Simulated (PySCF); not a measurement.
Isomers of C8H11OP, mass 154.055 u with the commonest isotopes. Theory: PBE0/pcSseg-1 in PySCF (dipole) on a GFN2-xTB geometry, gas phase. One conformer each, none proved a minimum here; rigid rotors.

Question: Order these by radius of gyration √(Σ m r²/M), largest first.
A. `[CH3:1][O:2][c:3]1[cH:4][cH:5][c:6]([CH3:7])[c:8]([CH3:9])[p:10]1` with C1–O2–C3–C4 180°
B. `[CH:1]#[C:2][CH2:3][P@:4]1(=[O:5])[CH:6]=[C:7]([CH3:8])[CH2:9][CH2:10]1` with C2–C3–P4–O5 -179°, C3–P4–C6–C7 -100°, C6–C7–C9–C10 -15°, C7–C9–C10–P4 20°, C3–P4–C10–C9 92°
C. `[CH3:1][O:2][c:3]1[cH:4][p:5][cH:6][c:7]([CH3:8])[c:9]1[CH3:10]` with C1–O2–C3–C4 0°
D. `[CH3:1][C:2]#[C:3][P@:4]1(=[O:5])[C:6]([CH3:7])=[C:8]1[CH2:9][CH3:10]` with C6–C8–C9–C10 -1°
E. `[CH2:1]=[CH:2][CH2:3][p:4]1[cH:5][cH:6][c:7]([O:8][CH3:9])[cH:10]1` with C1–C2–C3–P4 109°, C2–C3–P4–C5 -77°, C6–C7–O8–C9 180°
F. `[CH3:1][C:2]1=[CH:3][P@@:4](=[O:5])([CH:6]2[CH2:7][CH2:8]2)[CH:9]=[CH:10]1` with C3–P4–C6–C7 -98°

Answer: D (2.573 Å), E (2.503 Å), A (2.317 Å), C (2.287 Å), F (2.257 Å), B (2.163 Å).

Question: Order these by out-of-plane moment Σ m c² = (Ia + Ib − Ic)/2, largest first.
A. `[CH2:1]=[P@@:2]1([c:3]2[cH:4][cH:5][cH:6][o:7]2)[CH2:8][C@H:9]1[CH3:10]` with C1–P2–C3–C4 178°
B. `[CH3:1][C:2]1=[CH:3][P@@:4](=[O:5])([CH:6]2[CH2:7][CH2:8]2)[CH:9]=[CH:10]1` with C3–P4–C6–C7 -98°
C. `[CH3:1][O:2][c:3]1[cH:4][p:5][cH:6][c:7]([CH3:8])[c:9]1[CH3:10]` with C1–O2–C3–C4 0°
D. `[CH3:1][C:2]#[C:3][P@:4]1(=[O:5])[C:6]([CH3:7])=[C:8]1[CH2:9][CH3:10]` with C6–C8–C9–C10 -1°
E. `[CH2:1]=[CH:2][CH2:3][p:4]1[cH:5][cH:6][c:7]([O:8][CH3:9])[cH:10]1` with C1–C2–C3–P4 109°, C2–C3–P4–C5 -77°, C6–C7–O8–C9 180°
F. `[CH:1]#[C:2][CH2:3][P@:4]1(=[O:5])[CH:6]=[C:7]([CH3:8])[CH2:9][CH2:10]1` with C2–C3–P4–O5 -179°, C3–P4–C6–C7 -100°, C6–C7–C9–C10 -15°, C7–C9–C10–P4 20°, C3–P4–C10–C9 92°

Answer: D (129.20 u·Å²), F (92.04 u·Å²), B (88.72 u·Å²), E (64.80 u·Å²), A (44.35 u·Å²), C (4.74 u·Å²).

Question: Order these by rotational constant A, largest first.
A. `[CH:1]#[C:2][CH2:3][P@:4]1(=[O:5])[CH:6]=[C:7]([CH3:8])[CH2:9][CH2:10]1` with C2–C3–P4–O5 -179°, C3–P4–C6–C7 -100°, C6–C7–C9–C10 -15°, C7–C9–C10–P4 20°, C3–P4–C10–C9 92°
B. `[CH2:1]=[CH:2][CH2:3][p:4]1[cH:5][cH:6][c:7]([O:8][CH3:9])[cH:10]1` with C1–C2–C3–P4 109°, C2–C3–P4–C5 -77°, C6–C7–O8–C9 180°
C. `[CH3:1][C:2]#[C:3][P@:4]1(=[O:5])[C:6]([CH3:7])=[C:8]1[CH2:9][CH3:10]` with C6–C8–C9–C10 -1°
D. `[CH3:1][C:2]1=[CH:3][P@@:4](=[O:5])([CH:6]2[CH2:7][CH2:8]2)[CH:9]=[CH:10]1` with C3–P4–C6–C7 -98°
E. `[CH3:1][O:2][c:3]1[cH:4][p:5][cH:6][c:7]([CH3:8])[c:9]1[CH3:10]` with C1–O2–C3–C4 0°
F. `[CH3:1][O:2][c:3]1[cH:4][cH:5][c:6]([CH3:7])[c:8]([CH3:9])[p:10]1` with C1–O2–C3–C4 180°

Answer: B (2823 MHz), D (2458 MHz), F (2307 MHz), C (1556 MHz), E (1490 MHz), A (1392 MHz).

| SMILES | point group | Ia (u·Å²) | Ib (u·Å²) | Ic (u·Å²) | κ | μa (D) | μb (D) | μc (D) |
| --- | --- | --- | --- | --- | --- | --- | --- | --- |
| CC#C[P@]1(=O)C(C)=C1CC | C1 | 324.88 | 824.16 | 890.64 | -0.91 | 0.35 | 4.59 | 2.16 |
| COc1cpcc(C)c1C | Cs | 339.19 | 471.13 | 800.85 | 0.03 | 1.24 | 1.49 | 0.00 |
| CC1=C[P@@](=O)(C2CC2)C=C1 | C1 | 205.62 | 668.02 | 696.19 | -0.96 | 2.17 | 2.23 | 3.26 |
| C=CCp1ccc(OC)c1 | C1 | 179.05 | 850.68 | 900.13 | -0.97 | 0.73 | 0.90 | 1.05 |
| C#CC[P@]1(=O)C=C(C)CC1 | C1 | 362.98 | 450.02 | 628.90 | 0.09 | 3.38 | 2.97 | 0.88 |
| COc1ccc(C)c(C)p1 | Cs | 219.03 | 612.45 | 822.04 | -0.75 | 0.79 | 0.04 | 0.00 |
| C=[P@@]1(c2ccco2)C[C@H]1C | C1 | 202.22 | 673.10 | 786.61 | -0.88 | 2.05 | 2.78 | 0.01 |

Timing: 7 timed runs behind this (PBE0/pcSseg-1 NMR shielding; inputs of 21 atoms) needed 47 s to 2.7 min of wall time each (median 93 s), on one thread of various Arm Neoverse and Intel Xeon processors (where recorded). Some hosts were shared with other jobs.
